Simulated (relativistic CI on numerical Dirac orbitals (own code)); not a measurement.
**Energy levels of Cf⁹⁰⁺**

Calculated at this level of theory: Dirac-Coulomb-Breit CI, orbitals from a KLI potential per configuration, QED by a radiative potential, unscaled Slater integrals (own radial code, finite nucleus).

Configuration list (outside the closed core 1s2): 2s²2p⁴, 2s2p⁵, 2p⁶, 2s²2p³3s, 2s²2p³3p, 2s²2p³3d, 2p⁵3s, 2p⁵3p, 2p⁵3d, 2s2p⁴3s, 2s2p⁴3p, 2s2p⁴3d, 2s²2p³4s, 2s²2p³4p, 2s²2p³4d, 2s²2p³4f. Levels of other configurations are missing.

| No. | Configuration | Term | J | E (10³ cm⁻¹) | % | Landé g | Lifetime (s) |
| --- | --- | --- | --- | --- | --- | --- | --- |
| 41 | 2s2p⁴(1S)<2S>3s | ³S | 1 | 170079 | 66 | 1.939 | 1.37e-15 |
| 42 | 2s2p⁴(3P)<2P>3s | ¹P | 1 | 170178 | 36 | 0.937 | 6.91e-16 |
| 43 | 2s2p⁴(3P)<2P>3s | ³P | 2 | 170293 | 59 | 1.326 | 1.83e-15 |
| 44 | 2s2p⁴(3P)<4P>3p | ³D° | 3 | 170361 | 41 | 1.272 | 5.23e-16 |
| 45 | 2s2p⁴(3P)<4P>3p | ⁵P° | 2 | 170384 | 29 | 1.531 | 1.21e-15 |
| 46 | 2s2p⁴(1S)<2S>3s | ¹S | 0 | 170592 | 66 |  | 1.43e-15 |
| 47 | 2s2p⁴(1S)<2S>3p | ³P° | 1 | 171677 | 50 | 1.274 | 4.84e-16 |
| 48 | 2s2p⁴(3P)<2P>3p | ³P° | 1 | 171698 | 33 | 1.271 | 4.38e-16 |
| 49 | 2s2p⁴(3P)<2P>3p | ³D° | 2 | 171704 | 31 | 1.013 | 6.64e-16 |
| 50 | 2s2p⁴(1S)<2S>3p | ³P° | 0 | 171706 | 77 |  | 4.76e-15 |
| 51 | 2p³(2P°)4s | ³P° | 2 | 176237 | 50 | 1.450 | 1.92e-15 |
| 52 | 2p³(2P°)4s | ¹P° | 1 | 176278 | 33 | 1.096 | 1.30e-15 |
| 53 | 2p³(2P°)4p | ³D | 2 | 176880 | 26 | 1.118 | 2.50e-15 |
| 54 | 2p³(2P°)4p | ³P | 1 | 176885 | 33 | 1.427 | 2.55e-15 |
| 55 | 2p³(4S°)3p | ⁵P | 3 | 178378 | 55 | 1.353 | 2.64e-14 |
| 56 | 2p³(4S°)3p | ³P | 0 | 178390 | 100 |  | 2.45e-14 |
| 57 | 2p³(4S°)3p | ³P | 2 | 178406 | 40 | 1.400 | 2.62e-14 |
| 58 | 2p³(2D°)3p | ¹P | 1 | 178511 | 55 | 0.911 | 2.57e-14 |
| 59 | 2p³(2D°)3p | ³F | 4 | 178522 | 100 | 1.195 | 2.47e-14 |
| 60 | 2p³(2D°)3p | ³D | 3 | 178536 | 72 | 1.183 | 2.66e-14 |
| 61 | 2p³(2D°)3p | ³P | 1 | 179047 | 79 | 1.442 | 2.08e-14 |
| 62 | 2p³(2D°)3p | ¹D | 2 | 179126 | 51 | 1.104 | 2.02e-14 |
| 63 | 2p³(2P°)3p | ³D | 2 | 179419 | 42 | 1.116 | 2.47e-14 |
| 64 | 2p³(2P°)3p | ³P | 1 | 179420 | 53 | 1.486 | 2.89e-14 |
| 65 | 2p³(4S°)3d | ⁵D° | 1 | 179851 | 48 | 1.027 | 1.21e-15 |
| 66 | 2p³(2D°)3d | ³F° | 2 | 179851 | 41 | 1.022 | 1.55e-15 |
| 67 | 2p³(4S°)3d | ⁵D° | 0 | 179875 | 55 |  | 6.90e-16 |
| 68 | 2p³(2D°)3d | ³G° | 3 | 179876 | 43 | 1.034 | 8.62e-16 |
| 69 | 2p³(2D°)3d | ³G° | 4 | 179951 | 50 | 0.996 | 4.83e-14 |
| 70 | 2p³(2D°)3d | ³F° | 3 | 180118 | 39 | 1.094 | 1.79e-16 |
| 71 | 2p³(2D°)3d | ³D° | 2 | 180165 | 42 | 1.167 | 1.59e-16 |
| 72 | 2p³(2D°)3d | ³P° | 1 | 180226 | 48 | 1.416 | 1.36e-16 |
| 73 | 2p³(2P°)3d | ³F° | 2 | 180703 | 72 | 0.737 | 3.09e-15 |
| 74 | 2p³(2P°)3d | ³D° | 1 | 180918 | 49 | 0.839 | 1.55e-16 |
| 75 | 2p³(2P°)4p | ³D | 3 | 182081 | 51 | 1.296 | 6.49e-15 |
| 76 | 2p³(4S°)4p | ³P | 1 | 182091 | 34 | 1.299 | 6.54e-15 |
| 77 | 2p³(2P°)4p | ³P | 2 | 182205 | 46 | 1.294 | 6.46e-15 |
| 78 | 2p³(2D°)4p | ³P | 0 | 182332 | 67 |  | 6.21e-15 |
| 79 | 2p³(4S°)3d | ⁵D° | 4 | 182507 | 51 | 1.279 | 1.03e-13 |
| 80 | 2p³(2D°)3d | ³D° | 3 | 182544 | 50 | 1.293 | 1.56e-14 |
| 81 | 2p³(2P°)4d | ³D° | 2 | 182591 | 33 | 1.024 | 1.50e-15 |
| 82 | 2p³(2P°)4d | ³F° | 3 | 182618 | 26 | 1.037 | 1.87e-15 |
| 83 | 2p³(2P°)4d | ³D° | 1 | 182637 | 36 | 1.033 | 1.03e-15 |
| 84 | 2p³(2P°)4d | ³P° | 0 | 182667 | 62 |  | 1.87e-15 |
| 85 | 2p³(2D°)3d | ³F° | 4 | 182688 | 67 | 1.143 | 1.59e-13 |
| 86 | 2p³(2D°)3d | ³G° | 5 | 182700 | 100 | 1.151 | 1.07e-12 |
| 87 | 2p³(4S°)3d | ³D° | 1 | 182781 | 50 | 0.836 | 3.82e-16 |
| 88 | 2p³(2D°)3d | ¹S° | 0 | 182862 | 54 |  | 4.24e-16 |
| 89 | 2p³(4S°)3d | ³D° | 2 | 182995 | 62 | 1.218 | 1.63e-16 |
| 90 | 2s2p⁴(3P)<4P>3p | ⁵D° | 4 | 183000 | 62 | 1.355 | 1.39e-14 |
| 91 | 2s2p⁴(3P)<4P>3p | ³D° | 3 | 183004 | 42 | 1.333 | 7.55e-16 |
| 92 | 2p³(2D°)3d | ³S° | 1 | 183053 | 32 | 1.406 | 1.97e-16 |
| 93 | 2p³(2D°)3d | ¹D° | 2 | 183131 | 52 | 1.114 | 1.56e-16 |
| 94 | 2p³(2D°)3d | ¹F° | 3 | 183140 | 42 | 1.128 | 1.96e-16 |
| 95 | 2s2p⁴(3P)<4P>3p | ³S° | 1 | 183178 | 27 | 1.459 | 4.01e-16 |
| 96 | 2s2p⁴(3P)<4P>3p | ³P° | 2 | 183527 | 26 | 1.312 | 4.02e-16 |
| 97 | 2p³(2P°)3d | ³P° | 2 | 183548 | 28 | 1.300 | 5.11e-16 |
| 98 | 2p³(2P°)3d | ³F° | 3 | 183581 | 44 | 1.073 | 3.12e-16 |
| 99 | 2p³(2P°)4d | ³F° | 4 | 183790 | 52 | 1.219 | 2.05e-15 |
| 100 | 2p³(4S°)4d | ³D° | 2 | 183850 | 32 | 1.202 | 6.02e-16 |
| 101 | 2p³(2P°)4d | ³D° | 3 | 183902 | 49 | 1.205 | 2.96e-16 |
| 102 | 2p³(2P°)4d | ¹P° | 1 | 183969 | 31 | 1.113 | 3.82e-16 |
| 103 | 2p³(2P°)4f | ³F | 3 | 184022 | 32 | 0.970 | 1.18e-15 |
| 104 | 2p³(2P°)4f | ³G | 4 | 184050 | 25 | 1.020 | 1.19e-15 |
| 105 | 2p³(2P°)4f | ³F | 2 | 184053 | 43 | 0.878 | 1.10e-15 |
| 106 | 2p³(2P°)4f | ³D | 1 | 184098 | 60 | 0.521 | 1.09e-15 |
| 107 | 2s2p⁴(1D)<2D>3p | ³P° | 0 | 184326 | 61 |  | 2.24e-15 |
| 108 | 2s2p⁴(3P)<2P>3p | ³D° | 3 | 184352 | 57 | 1.221 | 8.77e-16 |
| 109 | 2s2p⁴(1S)<2S>3p | ³P° | 2 | 184400 | 50 | 1.390 | 2.62e-15 |
| 110 | 2s2p⁴(3P)<4P>3d | ⁵D | 2 | 184444 | 30 | 1.350 | 3.89e-15 |

Energies count from the lowest computed level; ° marks odd parity; lifetimes are radiative, by E1, M1, E2, M2, E3 decay to levels of this space only. Percentages are summed over parent terms; the parents shown are those of the largest component, closed shells are left out there, and <> holds an intermediate term.

The mean weight of the leading LS term, summed over parents, in these 70 levels is 49 %, and that of the leading jj configuration (from the same eigenvectors) 97 %, so jj coupling describes them better and the LS labels are nominal.

At this charge energies of transitions that change n are usually good to better than 1 %, and those within a shell (Δn = 0) to a few per cent.

LS names give the leading component of a level, which can be under half, so a name can repeat, a term be missing and a line seem to break the LS rules.

The calculation behind this took 1.1 s on one thread (processor not recorded).
